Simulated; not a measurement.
Fr3+, 84 electrons, occupied as [Xe] 4f14 5d10 6p6 6s(up 0, down 0) (not the ground configuration). Method: scalar-relativistic Kohn-Sham, r2SCAN, spin-polarised, spherical densities, finite nucleus; meta-GGA in the generalised Kohn-Sham scheme; Fermi nuclear charge, rms radius 5.6951 fm; computed with a radial shooting solver on a logarithmic mesh with Libxc functionals.

Normalised radial functions P(r) = r R(r), r in bohr:

| r | 5d | 6s | 6p |
|---|---|---|---|
| 0.001207 | 0.0000 | 0.0583 | 0.0022 |
| 0.001889 | 0.0001 | 0.0765 | 0.0044 |
| 0.002934 | 0.0003 | 0.0954 | 0.0089 |
| 0.004592 | 0.0010 | 0.1103 | 0.0180 |
| 0.00713 | 0.0032 | 0.1096 | 0.0348 |
| 0.01116 | 0.0102 | 0.0757 | 0.0639 |
| 0.01733 | 0.0300 | -0.0049 | 0.1045 |
| 0.02712 | 0.0824 | -0.1184 | 0.1412 |
| 0.04211 | 0.1922 | -0.1693 | 0.1226 |
| 0.06591 | 0.3552 | -0.0260 | -0.0119 |
| 0.1023 | 0.4123 | 0.2171 | -0.1840 |
| 0.1602 | 0.0689 | 0.0999 | -0.0985 |
| 0.2487 | -0.5207 | -0.3163 | 0.2402 |
| 0.3893 | -0.3934 | -0.0199 | 0.1128 |
| 0.6044 | 0.6309 | 0.5068 | -0.4025 |
| 0.946 | 1.1371 | -0.1749 | -0.1056 |
| 1.469 | 0.6331 | -0.9099 | 0.6877 |
| 2.299 | 0.1359 | -0.5778 | 0.7269 |
| 3.57 | 0.0093 | -0.1086 | 0.2350 |
| 5.587 | 0.0001 | -0.0037 | 0.0182 |

5d: eigenvalue -89.762 eV, 2 radial nodes at r = 0.169, 0.470 bohr, <r> = 1.02 bohr, 90 % of the charge inside 1.50 bohr. 6s (empty): eigenvalue -57.103 eV, 5 radial nodes at r = 0.0170, 0.0690, 0.177, 0.394, 0.880 bohr, <r> = 1.71 bohr, 90 % of the charge inside 2.43 bohr. 6p: eigenvalue -38.680 eV, 4 radial nodes at r = 0.0641, 0.183, 0.427, 1.00 bohr, <r> = 2.05 bohr, 90 % of the charge inside 2.92 bohr.

Time and hardware: the calculation behind this needed 0.24 s of wall time on one thread of Arm Neoverse V2. The host was shared with other jobs, which can slow a run.
